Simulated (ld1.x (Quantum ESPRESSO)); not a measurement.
# LDA (PZ) TM dataset for plutonium (Pu), scalar-relativistic all-electron reference.

```
Element                 : Pu
Generator               : ld1.x (Quantum ESPRESSO) 7.5
Type                    : norm-conserving Troullier–Martins (Kleinman–Bylander form)
Functional              : LDA (PZ)
Relativity              : scalar-relativistic
Frozen core             : [Xe] 4f14 5d10
Valence charge          : 16
Reference configuration : 5f6 6s2 6p6 6d0 7s2 7p0
Partial waves           : 6s (bound): rc 1.60 bohr; 6p (bound): rc 2.00 bohr; 6d (bound, empty): rc 2.80 bohr; 5f (bound): rc 1.35 bohr
Local potential         : all-electron potential smoothed inside 1.75 bohr (lloc = -1)
Core correction         : none
```

Occupied shells without a wave of their own: 7s. They enter only through the test configuration that unscreens the potential.

All-electron outer shells of the reference configuration (LDA (PZ), scalar-relativistic, ld1.x):

```json
{"shell": "5p", "level (eV)": "-222.98", "outermost node (bohr)": "0.39", "outermost maximum (bohr)": "0.67"}
{"shell": "5d", "level (eV)": "-106.01", "outermost node (bohr)": "0.41", "outermost maximum (bohr)": "0.76"}
{"shell": "6s", "level (eV)": "-49.25", "outermost node (bohr)": "0.75", "outermost maximum (bohr)": "1.29"}
{"shell": "6p", "level (eV)": "-22.54", "outermost node (bohr)": "0.85", "outermost maximum (bohr)": "1.56"}
{"shell": "7s", "level (eV)": "-4.04", "outermost node (bohr)": "1.69", "outermost maximum (bohr)": "3.43"}
{"shell": "5f", "level (eV)": "-2.13", "outermost node (bohr)": "0.42", "outermost maximum (bohr)": "0.99"}
{"shell": "6d", "level (eV)": "-1.49", "outermost node (bohr)": "1.03", "outermost maximum (bohr)": "2.48"}
{"shell": "7p", "level (eV)": "-1.03", "outermost node (bohr)": "2.18", "outermost maximum (bohr)": "5.11"}
```

(1) Does the generator finish with these settings?

Answers

(1) No. ld1.x (Quantum ESPRESSO) 7.5 stopped with "run_pseudo: Errors in PS-KS equation": the pseudo-atom solver did not find the valence states with the expected number of nodes, which is the usual sign of a ghost state. Before that it printed "Warning: n=2, l=0 expected 1 nodes, found 2".

Time and hardware: the calculation behind this lasted 1.3 s of wall time on one thread (processor not recorded).
